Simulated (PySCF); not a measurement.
C₅H₇F, SMILES C(/C1CC1)=C/F.

Geometry: B3LYP-D3(BJ)/def2-SVP. The structure was generated by enumeration; whether it is a known compound was not checked. The values are those of a single conformer.

Two levels are set side by side: TDA-PBE/def2-SVPD (PySCF) and TDA-ωB97X/def2-SVPD (PySCF). Vertical, same geometry. The lowest singlet is HOMO→LUMO+1 100 % with PBE and HOMO→LUMO+1 73 %, HOMO→LUMO+2 16 % with the other functional; states are paired by order. Differences are taken from unrounded values.

```tsv
quantity	TDA-ωB97X	TDA-PBE	TDA-PBE minus TDA-ωB97X
lowest singlet excitation (eV)	7.07	5.91	-1.16
lowest triplet excitation (TDA) (eV)	4.32	4.26	-0.07
first bright state (f over 0.05) (eV)	7.50	6.58	-0.93
its oscillator strength	0.79	0.24	-0.55
```

Functionals without exact exchange tend to place singlet excitations lower, as here. Differences between two approximate levels are no errors against the true value.

Rough cost on one machine, each run with all the roots and properties that it gave: TDA-ωB97X against TDA-PBE about 5 times.
